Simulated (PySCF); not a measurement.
ammonium with 1 NH3 (H7N2), SMILES N.[NH4+] (of its parts, which are bonded in the computed structure), charge +1, multiplicity 1.

Geometry optimised at PBE0-D3(BJ)/def2-TZVP. The geometry has at least one imaginary mode, so it is a saddle point at that level.

Computed with PBE/def2-TZVPD in PySCF.

Symmetry labels are those of the subgroup C2 that the program uses (full group D3).

Computed valence orbital energies around the gap with their symmetry:
```json
[
 {"orbital": "HOMO−7", "symmetry": "A", "energy (eV)": "-28.49"},
 {"orbital": "HOMO−6", "symmetry": "B", "energy (eV)": "-27.90"},
 {"orbital": "HOMO−5", "symmetry": "B", "energy (eV)": "-18.11"},
 {"orbital": "HOMO−4", "symmetry": "A", "energy (eV)": "-18.11"},
 {"orbital": "HOMO−3", "symmetry": "A", "energy (eV)": "-17.97"},
 {"orbital": "HOMO−2", "symmetry": "A", "energy (eV)": "-17.87"},
 {"orbital": "HOMO−1", "symmetry": "B", "energy (eV)": "-17.87"},
 {"orbital": "HOMO", "symmetry": "B", "energy (eV)": "-13.00"},
 {"orbital": "LUMO", "symmetry": "A", "energy (eV)": "-5.47"},
 {"orbital": "LUMO+1", "symmetry": "B", "energy (eV)": "-4.42"},
 {"orbital": "LUMO+2", "symmetry": "B", "energy (eV)": "-3.14"},
 {"orbital": "LUMO+3", "symmetry": "A", "energy (eV)": "-3.14"}
]
```
